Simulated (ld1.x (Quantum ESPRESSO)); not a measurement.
## Scattering properties, ultrasoft potential for S (Z = 16)

- Element: sulfur
- Generator: ld1.x (Quantum ESPRESSO) 7.5
- Type: ultrasoft
- Functional: BLYP
- Relativity: fully relativistic
- Frozen core: [Ne]
- Valence charge: 6
- Reference configuration: 3s2 3p4
- Partial waves: 3s (bound): rcut 1.10, rcutus 1.35 bohr; 3s channel at -0.6 Ry: rcut 1.10, rcutus 1.35 bohr; 3p (bound): rcut 1.50, rcutus 1.90 bohr; 3p channel at 1.6 Ry: rcut 1.50, rcutus 1.90 bohr
- Local potential: all-electron potential smoothed inside 1.75 bohr (lloc = -2)
- Core correction: none
- Augmentation charge: built from norm-conserving waves at rcut, not smoothed further

Open shells are filled in proportion to 2j + 1 (rel_dist='average').

The phase is arctan(r·u′/u) with u = r·R(r), unwrapped; energies in Ry, scanned from -3 to 5 Ry. A pole is an energy at which the radial function vanishes at the test radius. The pseudo phase is shifted by a multiple of π to meet the all-electron one at the reference energy, and phase errors are pseudo minus all-electron; the curves can meet again beyond the range given. Levels narrower than the energy grid can be missing from the lists of poles.

Question: For each channel, where are the poles, and over which energies does the pseudopotential scatter like the atom?

Answer:

```json
{"channel": "s", "radius (bohr)": "2.06", "reference energy (Ry)": "-1.26", "poles, all-electron": "0.25", "poles, pseudo": "0.25", "unbroken range about the reference energy with phases within 0.05 rad": "below 4.8", "phase error 1 Ry above the reference energy (rad)": "-0.000"}
{"channel": "p1/2", "radius (bohr)": "2.06", "reference energy (Ry)": "-0.51", "poles, all-electron": "1.39", "poles, pseudo": "1.39", "unbroken range about the reference energy with phases within 0.05 rad": "the whole range", "phase error 1 Ry above the reference energy (rad)": "-0.000"}
{"channel": "p3/2", "radius (bohr)": "2.06", "reference energy (Ry)": "-0.50", "poles, all-electron": "1.41", "poles, pseudo": "1.41", "unbroken range about the reference energy with phases within 0.05 rad": "the whole range", "phase error 1 Ry above the reference energy (rad)": "-0.000"}
```

The ghost test of this file was not conclusive. Its overlap operator is not positive definite in a basis up to 400 Ry (lowest eigenvalue s -0.19), so the file is unfit for use: the generalised eigenproblem breaks down once the basis is large enough, and its test numbers describe a broken file.

Phases in the p1/2 channel:

```tsv
E (Ry)	all-electron	pseudo
-3.00	1.214	1.214
-2.76	1.188	1.188
-2.52	1.157	1.156
-2.28	1.116	1.116
-2.04	1.063	1.063
-1.80	0.991	0.991
-1.56	0.887	0.886
-1.32	0.728	0.727
-1.08	0.470	0.470
-0.84	0.065	0.065
-0.60	-0.431	-0.431
-0.36	-0.833	-0.833
-0.12	-1.088	-1.088
0.12	-1.247	-1.247
0.36	-1.352	-1.352
0.60	-1.426	-1.426
0.84	-1.482	-1.482
1.08	-1.526	-1.526
1.32	-1.562	-1.562
1.56	-1.593	-1.593
1.80	-1.620	-1.620
2.04	-1.645	-1.645
2.28	-1.669	-1.669
2.52	-1.692	-1.691
2.76	-1.714	-1.714
3.00	-1.738	-1.738
3.24	-1.763	-1.762
3.48	-1.790	-1.789
3.72	-1.819	-1.819
3.96	-1.853	-1.852
4.20	-1.893	-1.892
4.44	-1.941	-1.940
4.68	-2.002	-2.001
4.92	-2.080	-2.079
```

The calculation behind this needed 3.9 s on one thread (processor not recorded).
